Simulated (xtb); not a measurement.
xtb was given this input:
```
$ xtb mol.xyz --gfn 1 --vomega --json

# file mol.xyz
8

C      1.11923740    -0.03272439    -0.00697492
N      0.42204774     1.12248960     0.01417623
C     -0.82487582     0.72748791     0.01555713
N     -0.87641108    -0.61852814    -0.00407798
N      0.36888823    -1.10715438    -0.01853564
H      2.18839575    -0.06992044    -0.01372567
H     -1.68578985     1.36316596     0.02996358
H     -1.67044963    -1.23947616    -0.00866946
```

Problem. Give the vertical electron affinity (with the method's empirical shift) at the level GFN1-xTB (xtb).

Solution. -1.84 eV

Problem. What is the computed vertical ionisation energy (with the method's empirical shift) (GFN1-xTB)?

Solution. 10.68 eV
